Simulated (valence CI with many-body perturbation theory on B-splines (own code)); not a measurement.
# Ac LIX: calculated level list

Method: valence CI with perturbative core correlation (CI+MBPT): three valence electrons over a frozen Dirac-Fock core [Ar] 3d10, radial functions for each j: 9 s, 9 p, 8 d, 6 f, 3 g, 1 h, with the one-electron correlation potential Σ1 (screened to all orders), the two-electron term Σ2, the three-electron term Σ3, Breit, model QED; selected single and double excitations, second order for the rest, scaled by the run's own slope (own B-spline code, finite nucleus).

No measured spectrum was set against this ion. As an estimate, large intervals hold to a few tenths of a per cent, small ones and those within an open d or f shell to about a per cent.

Levels 1 to 40 of 40, with energies above the lowest level, (4s^2 4p1/2) J=1/2. "Leading %" is the weight of the configuration and term that name the level; weights of strongly mixed levels are sums over their largest components and can fall short, so below about 35 % the name and the second component can differ from the true leading terms, or belong to a minority configuration. In the jj column 3d3/2^4 stands for four electrons in 3d with j = 3/2. Lifetimes count E1, E2, E3, M1 and M2 decay at the calculated energies, and are blank where another channel may lead or the interval is too uncertain; long ones can be off by a factor of two.

| No. | Configuration | Term | J | E (eV) | Leading % | Leading jj | Second component | Lifetime |
| --- | --- | --- | --- | --- | --- | --- | --- | --- |
| 1 | 4s2 4p | 2P° | 1/2 | 0.00 | 100 | 4s^2 4p1/2 (100 %) |  |  |
| 2 | 4s 4p2 | 4P | 1/2 | 138.34 | 51 | 4s 4p1/2^2 (99 %) | 31 % 4s 4p2 2S | 16.1 ps |
| 3 | 4s2 4p | 2P° | 3/2 | 264.01 | 99 | 4s^2 4p3/2 (99 %) |  | 4.79 ns |
| 4 | 4s 4p2 | 4P | 3/2 | 383.92 | 89 | 4s 4p1/2 4p3/2 (100 %) | 8 % 4s 4p2 2D | 38.2 ps |
| 5 | 4s 4p2 | 2D | 5/2 | 395.31 | 62 | 4s 4p1/2 4p3/2 (99 %) | 37 % 4s 4p2 4P | 37.4 ps |
| 6 | 4s 4p2 | 2D | 3/2 | 410.60 | 58 | 4s 4p1/2 4p3/2 (95 %) | 35 % 4s 4p2 2P | 548 fs |
| 7 | 4s 4p2 | 2P | 1/2 | 413.01 | 69 | 4s 4p1/2 4p3/2 (99 %) | 30 % 4s 4p2 4P | 311 fs |
| 8 | 4s2 4d | 2D | 3/2 | 480.77 | 95 | 4s^2 4d3/2 (95 %) |  | 213 fs |
| 9 | 4s2 4d | 2D | 5/2 | 533.21 | 98 | 4s^2 4d5/2 (98 %) |  | 1.39 ps |
| 10 | 4p3 | 2P° | 3/2 | 548.14 | 46 | 4p1/2^2 4p3/2 (94 %) | 26 % 4p3 2D° | 727 fs |
| 11 | 4s 4p 4d | 4F° | 3/2 | 589.96 | 77 | 4s 4p1/2 4d3/2 (99 %) | 17 % 4s 4p 4d 2D° | 6.08 ps |
| 12 | 4s 4p 4d | 4F° | 5/2 | 600.56 | 42 | 4s 4p1/2 4d3/2 (98 %) | 31 % 4s 4p 4d 2F° | 14.0 ps |
| 13 | 4s 4p 4d | 4D° | 1/2 | 617.46 | 56 | 4s 4p1/2 4d3/2 (99 %) | 38 % 4s 4p 4d 2P° | 219 fs |
| 14 | 4s 4p 4d | 4D° | 3/2 | 620.26 | 32 | 4s 4p1/2 4d3/2 (94 %) | 25 % 4s 4p 4d 2P° | 192 fs |
| 15 | 4s 4p2 | 4P | 5/2 | 654.90 | 61 | 4s 4p3/2^2 (99 %) | 38 % 4s 4p2 2D | 1.12 ps |
| 16 | 4s 4p 4d | 4P° | 5/2 | 655.18 | 39 | 4s 4p1/2 4d5/2 (99 %) | 31 % 4s 4p 4d 4D° | 1.39 ps |
| 17 | 4s 4p 4d | 4F° | 7/2 | 663.47 | 40 | 4s 4p1/2 4d5/2 (98 %) | 36 % 4s 4p 4d 2F° | 1.72 ps |
| 18 | 4s 4p 4d | 2F° | 5/2 | 671.24 | 52 | 4s 4p1/2 4d5/2 (98 %) | 21 % 4s 4p 4d 2D° | 1.55 ps |
| 19 | 4s 4p 4d | 2P° | 3/2 | 673.45 | 38 | 4s 4p1/2 4d5/2 (94 %) | 35 % 4s 4p 4d 2D° | 933 fs |
| 20 | 4s 4p2 | 2S | 1/2 | 676.62 | 68 | 4s 4p3/2^2 (99 %) | 19 % 4s 4p2 4P | 441 fs |
| 21 | 4s 4p2 | 2P | 3/2 | 680.81 | 60 | 4s 4p3/2^2 (99 %) | 31 % 4s 4p2 2D | 213 fs |
| 22 | 4p2 4d | 2D | 3/2 | 749.75 | 41 | 4p1/2^2 4d3/2 (99 %) | 34 % 4p2 4d 4F | 4.25 ps |
| 23 | 4s2 4f | 2F° | 5/2 | 755.39 | 98 | 4s^2 4f5/2 (98 %) |  | 2.20 ps |
| 24 | 4s2 4f | 2F° | 7/2 | 772.57 | 98 | 4s^2 4f7/2 (98 %) |  | 2.78 ps |
| 25 | 4p3 | 4S° | 3/2 | 807.32 | 53 | 4p1/2 4p3/2^2 (97 %) | 44 % 4p3 2D° | 232 fs |
| 26 | 4p3 | 2D° | 5/2 | 808.94 | 91 | 4p1/2 4p3/2^2 (91 %) |  | 342 fs |
| 27 | 4p2 4d | 2D | 5/2 | 812.74 | 34 | 4p1/2^2 4d5/2 (97 %) | 19 % 4p2 4d 4D | 1.44 ps |
| 28 | 4p3 | 2P° | 1/2 | 819.06 | 94 | 4p1/2 4p3/2^2 (94 %) | 5 % 4s 4p 4d 2P° | 300 fs |
| 29 | 4s 4p 4d | 4D° | 3/2 | 865.00 | 44 | 4s 4p3/2 4d3/2 (99 %) | 36 % 4s 4p 4d 4P° | 276 fs |
| 30 | 4s 4p 4d | 4P° | 1/2 | 865.18 | 84 | 4s 4p3/2 4d3/2 (99 %) | 14 % 4s 4p 4d 4D° | 305 fs |
| 31 | 4s 4p 4d | 4D° | 5/2 | 865.43 | 47 | 4s 4p3/2 4d3/2 (95 %) | 22 % 4s 4p 4d 4F° | 242 fs |
| 32 | 4s 4p 4d | 4F° | 7/2 | 870.60 | 42 | 4s 4p3/2 4d3/2 (94 %) | 37 % 4s 4p 4d 2F° | 302 fs |
| 33 | 4s 4p 4f | 4G | 5/2 | 876.76 | 65 | 4s 4p1/2 4f5/2 (99 %) | 13 % 4s 4p 4f 4F | 1.67 ps |
| 34 | 4s 4p 4f | 4G | 7/2 | 885.16 | 42 | 4s 4p1/2 4f5/2 (96 %) | 25 % 4s 4p 4f 2G | 1.99 ps |
| 35 | 4s 4p 4d | 2D° | 3/2 | 885.76 | 62 | 4s 4p3/2 4d3/2 (92 %) | 20 % 4s 4p 4d 4P° | 163 fs |
| 36 | 4s 4p 4f | 2D | 5/2 | 891.05 | 27 | 4s 4p1/2 4f5/2 (96 %) | 23 % 4s 4p 4f 2F | 1.77 ps |
| 37 | 4s 4p 4f | 4F | 3/2 | 891.85 | 50 | 4s 4p1/2 4f5/2 (98 %) | 37 % 4s 4p 4f 2D | 1.49 ps |
| 38 | 4s 4p 4d | 2F° | 5/2 | 894.08 | 65 | 4s 4p3/2 4d3/2 (95 %) | 17 % 4s 4p 4d 2D° | 135 fs |
| 39 | 4s 4p 4d | 2P° | 1/2 | 894.30 | 70 | 4s 4p3/2 4d3/2 (95 %) | 23 % 4s 4p 4d 4D° | 138 fs |
| 40 | 4s 4p 4f | 4D | 7/2 | 895.58 | 37 | 4s 4p1/2 4f7/2 (98 %) | 26 % 4s 4p 4f 4F | 2.94 ps |

The ionisation energy to 4s2 1S_0 of the next ion comes out as 3893.8 eV (NIST: 3893 ± 6 eV (theoretical)). All 40 levels together are meant to be complete up to 900.05 eV.

Cost: the run behind this needed 30 s of wall time on one thread of Arm Neoverse V2. The host was shared with other jobs, which can slow a run.
